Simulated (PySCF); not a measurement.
**How methods differ on the ionisation energy of At(59+)**

At(59+) [Ar] 3d8 (3F) → At(60+) [Ar] 3d7 (4F), as a difference of total energies. Calculation: PySCF 2.14, in an uncontracted even-tempered set (17 s from 16 bohr⁻², ratio 2.5; 13 p from 21 bohr⁻², ratio 2.5; 7 d from 21 bohr⁻², ratio 2.5; 4 f from 83 bohr⁻², ratio 2.7; 3 g from 130 bohr⁻², ratio 2.7); scalar relativity by spin-free X2C-1e. Correlated levels: outer shells: [Ne] frozen; virtual orbitals above 40 to 60 times the deepest correlated orbital energy dropped. The calculations carry no spin-orbit coupling.

```csv
method,ionisation energy (eV)
UHF,6333.3
LDA,6332.4
PBE,6332.7
PBE0,6333.4
r2SCAN,6335.2
M06-L,6337.4
PBEsol,6332.1
MP2 (outer shells),6334.8
SCS-MP2 (outer shells),6334.7
```

Spin-orbit coupling is strong in these open shells (close to jj coupling). The scalar numbers leave it out and a first-order estimate fails, so it can dominate the gap to the real levels.

Breit and QED terms and the two-electron picture change are absent.

For comparison: 6279 ± 7 eV (theoretical estimate listed by NIST; NIST Atomic Spectra Database, ionization energies).
